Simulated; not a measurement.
Minus the highest occupied eigenvalue (eV) across the periodic table, neutral atoms in their NIST ground configurations, period by period with the f blocks last; some elements are not shown. All-electron calculation, Dirac Kohn-Sham, PBEsol, spin-unpolarised, spherical densities, finite nucleus; open shells fill j = l - 1/2 first; Fermi nuclear charge, rms radius of each element as measured or else 0.836 A^(1/3) + 0.57 fm. Program: a radial shooting solver on a logarithmic mesh with Libxc functionals.

He 15.499
Li 2.822  Be 5.543  B 3.556  C 5.236  N 7.025  O 8.957  F 11.026  Ne 13.235
Mg 4.679  Al 2.696  Si 4.066  P 5.450  S 6.940  Cl 8.514  Ar 10.174
K 2.301  Ca 3.765  Sc 3.259  Ti 4.290  V 4.712  Cr 2.871  Mn 5.121  Fe 5.308  Co 5.487  Ni 5.661  Cu 4.609  Zn 5.998  Ga 2.615  Ge 3.950  As 5.047  Se 6.344  Br 7.669  Kr 9.032
Rb 2.222  Sr 3.536  Zr 3.654  Nb 3.076  Mo 3.625  Tc 5.065  Ru 4.258  Rh 4.320  Pd 3.884  Ag 4.422  Cd 5.700  In 2.644  Sn 3.848  Sb 4.527  Te 5.632  I 6.739  Xe 7.859
Cs 2.084  Ba 3.246  Lu 1.888  Hf 2.849  Ta 3.772  W 4.682  Re 4.839  Os 5.705  Ir 6.335  Pt 5.628  Au 5.813  Hg 6.873  Tl 2.843  Pb 4.018  Bi 3.723  Po 4.769  At 5.791  Rn 6.808
Fr 2.172  Ra 3.304  Lr 2.397  Rf 2.440  Db 3.250  Sg 4.036  Bh 3.468  Hs 4.193
La 3.185  Ce 3.159  Pr 1.369  Nd 1.876  Pm 2.281  Sm 2.603  Eu 2.303  Gd 2.661  Tb 2.590  Dy 2.654  Ho 2.672  Er 2.649  Tm 2.588  Yb 2.493
Ac 2.431  Th 3.284  Pa 2.413  U 2.550  Np 2.498  Pu 2.115  Am 1.666  Cm 2.271  Bk 2.656  Cf 3.109  Es 3.536  Fm 3.937  Md 4.124  No 4.166

Run times: 105 timed runs behind this took 0.04 to 5.2 s of wall time each (median 0.19 s), on one thread (processor not recorded).
